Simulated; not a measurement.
Values are calculated unless marked as measured or tabulated.
Species: the radium ion Ra62+. Configuration: [Ar] 3d8. Code: a radial shooting solver on a logarithmic mesh with Libxc functionals. Model: Dirac Kohn-Sham, PBE, spin-unpolarised, spherical densities, finite nucleus; open shells fill j = l - 1/2 first; Fermi nuclear charge, rms radius 5.7211 fm.

Unscreened Slater integrals over Kohn-Sham orbitals (cm^-1). Large and small components are both included.

integral,value
"F0(3d5/2,3d5/2)",1404200
"F2(3d5/2,3d5/2)",725090
"F4(3d5/2,3d5/2)",468840
"F0(3d5/2,3d3/2)",1427500
"F2(3d5/2,3d3/2)",731930
"G2(3d5/2,3d3/2)",711490
"G4(3d5/2,3d3/2)",459730
"F0(3d5/2,3p3/2)",1300600
"F2(3d5/2,3p3/2)",620250
"G1(3d5/2,3p3/2)",648300
"G3(3d5/2,3p3/2)",436510
"F0(3d5/2,3p1/2)",1378100
"G3(3d5/2,3p1/2)",493790
"F0(3d3/2,3d3/2)",1452500
"F2(3d3/2,3d3/2)",740820
"F0(3d3/2,3p3/2)",1318800
"F2(3d3/2,3p3/2)",617050
"G1(3d3/2,3p3/2)",630260
"G3(3d3/2,3p3/2)",424130
"F0(3d3/2,3p1/2)",1400300
"G1(3d3/2,3p1/2)",763140
"F0(3p3/2,3p3/2)",1241400
"F2(3p3/2,3p3/2)",615540
"F0(3p3/2,3p1/2)",1303500
"G2(3p3/2,3p1/2)",611210
"F0(3p1/2,3p1/2)",1381100

Cost: the calculation behind this took 0.07 s of wall time on one thread (processor not recorded).
